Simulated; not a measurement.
Problem. All-electron atom: Fr4+ in [Hg] 6p3. All-electron calculation, scalar-relativistic Kohn-Sham, PBEsol, spin-polarised, spherical densities, point nucleus; open shells are filled with parallel spins first (spin-orbit coupling, left out, can overturn this in heavy ions). Program: a radial shooting solver on a logarithmic mesh with Libxc functionals. Some entries of the table are withheld. Estimate them.

orbital,occ.,eigenvalue (hartree),<1/r> (bohr^-1)
1s up,1,-3727.411,111.6
1s down,1,-3727.407,111.6
2s up,1,-683.1213,26.25
2s down,1,-683.1196,26.25
2p up,3,-577.4806,22.50
2p down,3,-577.4778,22.50
3s up,1,-169.6311,9.706
3s down,1,-169.6288,9.706
3p up,3,-139.8742,8.637
3p down,3,-139.8717,8.637
3d up,5,-111.8833,8.064
3d down,5,-111.8809,8.064
4s up,1,-42.16330,4.211
4s down,1,-42.15960,4.211
4p up,3,-32.42741,3.747
4p down,3,-32.42345,3.747
4d up,5,-21.90255,3.380
4d down,5,-21.89816,3.380
4f up,7,-10.47480,3.019
4f down,7,-10.47005,3.020
5s up,1,-9.64192,1.844
5s down,1,-9.63189,1.844
5p up,3,-6.76128,1.591
5p down,3,-6.75080,1.592
5d up,5,(1),(2)
5d down,5,(3),(4)
6s up,1,-2.46570,0.7715
6s down,1,-2.37465,0.7826
6p up,3,-1.78429,0.6389
6p down,0,-1.67902,0.6406

Solution. 
(1) 5d up eigenvalue (hartree): -3.59775
(2) 5d up <1/r> (bohr^-1): 1.277
(3) 5d down eigenvalue (hartree): -3.57719
(4) 5d down <1/r> (bohr^-1): 1.284

Timing: the calculation behind this took 0.33 s on one thread (processor not recorded).
